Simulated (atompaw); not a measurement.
## Varying the PAW (atompaw) potential for Ga

Base potential:

- Element: Ga (Z = 31)
- Generator: atompaw 4.2.0.5
- Type: PAW
- Functional: PBE
- Relativity: scalar-relativistic
- Frozen core: [Ar]
- Valence charge: 13
- Reference configuration: 3d10 4s1.75 4p1.25
- Partial waves: 4s (bound): rc 2.65 bohr; 4s channel at 1.45 Ry: rc 2.65 bohr; 4p (bound): rc 2.65 bohr; 4p channel at 4.5 Ry: rc 2.65 bohr; 3d (bound): rc 1.35 bohr; 3d channel at -0.7 Ry: rc 1.35 bohr
- Local potential: vpsmatchnc scheme with l = 3 at 0 Ry, radius 1.75 bohr
- Core correction: smooth core density matched at 2.50 bohr
- Augmentation charge: gaussian compensation charge, radius 2.50 bohr; PAW radius 2.65 bohr; waves and projectors: custom polynom2 7 10 vanderbiltortho

All-electron outer shells of the reference configuration (PBE, scalar-relativistic, ld1.x):

| shell | level (eV) | outermost node (bohr) | outermost maximum (bohr) |
| --- | --- | --- | --- |
| 3s | -148.63 | 0.27 | 0.56 |
| 3p | -99.37 | 0.24 | 0.56 |
| 3d | -19.65 | – | 0.53 |
| 4s | -9.24 | 0.81 | 1.90 |
| 4p | -2.78 | 0.87 | 2.53 |

Cutoffs, loose and tight: the cutoffs (Ry, on a coarse ladder) from which the occupation-weighted sum of valence levels, in a spherical-Bessel basis at the reference potential, stays within 10 and 1 mRy of its value at 400 Ry. They see the waves, projectors and local potential, not the compensation charge or the core. A dash means not determined.

A true bound ghost makes a file unfit for plane-wave use even where its test errors are small: the radial tests pick states by their node count and pass the ghost by.

Cutoffs are not given where the Bessel-basis levels miss the radial ones by over 6 mRy, ghosts where they miss by over 20 mRy; a channel whose overlap is not positive is not tested.

| change | outcome | cutoff, loose | cutoff, tight | bound ghosts |
| --- | --- | --- | --- | --- |
| base | generated | over 300 Ry | over 300 Ry | s |
| all radii scaled by about 0.74 (s 1.96, p 1.96, d 1.00 bohr); local potential vpsmatchnc scheme with l = 3 at 0 Ry, radius 1.30 bohr; augmentation gaussian compensation charge, radius 1.86 bohr; PAW radius 1.96 bohr; waves and projectors: custom polynom2 7 10 vanderbiltortho; core correction smooth core density matched at 1.86 bohr | failed: atompaw: The overlap operator has at least one negative eigenvalue! | – | – | – |
| all radii scaled by about 0.83 (s 2.20, p 2.20, d 1.12 bohr); local potential vpsmatchnc scheme with l = 3 at 0 Ry, radius 1.44 bohr; augmentation gaussian compensation charge, radius 2.06 bohr; PAW radius 2.20 bohr; waves and projectors: custom polynom2 7 10 vanderbiltortho; core correction smooth core density matched at 2.06 bohr | failed: atompaw: The overlap operator has at least one negative eigenvalue! | – | – | – |
| all radii scaled by about 0.88 (s 2.32, p 2.32, d 1.18 bohr); local potential vpsmatchnc scheme with l = 3 at 0 Ry, radius 1.54 bohr; augmentation gaussian compensation charge, radius 2.18 bohr; PAW radius 2.32 bohr; waves and projectors: custom polynom2 7 10 vanderbiltortho; core correction smooth core density matched at 2.18 bohr | generated | – | – | s |
| all radii scaled by about 0.93 (s 2.46, p 2.46, d 1.26 bohr); local potential vpsmatchnc scheme with l = 3 at 0 Ry, radius 1.62 bohr; augmentation gaussian compensation charge, radius 2.32 bohr; PAW radius 2.46 bohr; waves and projectors: custom polynom2 7 10 vanderbiltortho; core correction smooth core density matched at 2.32 bohr | generated | over 300 Ry | over 300 Ry | s |
| all radii scaled by about 1.04 (s 2.76, p 2.76, d 1.40 bohr); local potential vpsmatchnc scheme with l = 3 at 0 Ry, radius 1.82 bohr; augmentation gaussian compensation charge, radius 2.60 bohr; PAW radius 2.76 bohr; waves and projectors: custom polynom2 7 10 vanderbiltortho; core correction smooth core density matched at 2.60 bohr | generated | 300 Ry | over 300 Ry | s |
| all radii scaled by about 1.11 (s 2.94, p 2.94, d 1.50 bohr); local potential vpsmatchnc scheme with l = 3 at 0 Ry, radius 1.94 bohr; augmentation gaussian compensation charge, radius 2.78 bohr; PAW radius 2.94 bohr; waves and projectors: custom polynom2 7 10 vanderbiltortho; core correction smooth core density matched at 2.78 bohr | generated | 230 Ry | over 300 Ry | none |
| all radii scaled by about 1.18 (s 3.12, p 3.12, d 1.60 bohr); local potential vpsmatchnc scheme with l = 3 at 0 Ry, radius 2.06 bohr; augmentation gaussian compensation charge, radius 2.94 bohr; PAW radius 3.12 bohr; waves and projectors: custom polynom2 7 10 vanderbiltortho; core correction smooth core density matched at 2.94 bohr | generated | 140 Ry | 300 Ry | none |
| all radii scaled by about 1.28 (s 3.40, p 3.40, d 1.72 bohr); local potential vpsmatchnc scheme with l = 3 at 0 Ry, radius 2.24 bohr; augmentation gaussian compensation charge, radius 3.20 bohr; PAW radius 3.40 bohr; waves and projectors: custom polynom2 7 10 vanderbiltortho; core correction smooth core density matched at 3.20 bohr | generated | 30 Ry | 200 Ry | none |

Task: What comes out with this change to the base: all radii scaled by about 1.22 (s 3.24, p 3.24, d 1.66 bohr); local potential vpsmatchnc scheme with l = 3 at 0 Ry, radius 2.14 bohr; augmentation gaussian compensation charge, radius 3.06 bohr; PAW radius 3.24 bohr; waves and projectors: custom polynom2 7 10 vanderbiltortho; core correction smooth core density matched at 3.06 bohr?

Result: outcome: generated; cutoff, loose: 70 Ry; cutoff, tight: 260 Ry; bound ghosts: none.

Reading the sweep of the scale of all radii (base = 1) (base included, trends over the rows without a ghost): The loose cutoff falls from 230 Ry at 1.11 to 30 Ry at 1.28. A larger radius leaves more room for a smooth pseudo-wave, so fewer plane waves are needed; a smaller one forces it to follow the all-electron wave where it bends sharply. Bound ghosts are found at 0.88, 0.93, 1, 1.04. The generation fails at 0.74, 0.83.

Cost: 10 timed runs behind this (2 unconverged or failed) lasted 8.6 to 9.5 s of wall time each (median 8.8 s), on one thread (processor not recorded).
